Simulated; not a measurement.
Computed with an electronic-structure code on PBE0-D4/def2-TZVP structures; ΔE is electronic, products minus reactants. CCSD(T)/CBS is the MP2 limit (def2-TZVPP, def2-QZVPP) plus CCSD(T) − MP2 in def2-TZVPP, frozen cores. This one scheme is used for every species. Functionals use def2-TZVPP. For Se outer-core shells are correlated without core-valence functions, which leaves a few kJ/mol of doubt a bond. Scalar relativity is left out up to krypton. One conformer a species, not always the lowest.

Consider the substitution at a C–C bond: `C=CC(C)=[Se]` + `OBO` → `C=COBO` + `CC=[Se]`.

```csv
species,ωB97M-V energy (Eh)
`C=CC(C)=[Se]`,-2557.39072
`OBO`,-177.22515
`C=COBO`,-254.59727
`CC=[Se]`,-2479.99043
```

(1) Work out ΔE.

Largest T1 diagnostic among the species: 0.016.

Results:

(1) ΔE = (-254.59727) + (-2479.99043) − (-2557.39072) − (-177.22515) = 0.02817 Eh = +74.0 kJ/mol. CCSD(T)/CBS gives +83.2 kJ/mol.

The D4 term adds +6.6 kJ/mol with B3LYP and +3.5 kJ/mol with PBE0; it sums over pairs of atoms, weighted by their polarisabilities, and B3LYP, whose exchange is more repulsive, gets the larger term. In def2-TZVPP, CCSD(T) changes the Hartree–Fock value by +16.1 kJ/mol (the triples alone add +4.0 kJ/mol) and MP2 changes it by +26.6 kJ/mol.

B3LYP here is the variant with VWN-RPA as its local correlation; programs differ in this.

Wall-clock times of runs on species here (6 to 11 atoms): PBE0-D4/def2-TZVPP single point (4 runs), 3.2 to 6.5 s each; wB97M-V/def2-TZVPP single point (4 runs), 10 to 21 s each; MP2/def2-QZVPP single point (3 runs), 28 to 46 s each; PBE0-D4/def2-TZVP vibrational analysis (3 runs), 2.5 to 5 min each. They ran on 2 to 4 threads of various AMD EPYC and Arm Neoverse processors. The hosts were shared, and the program was a development build.
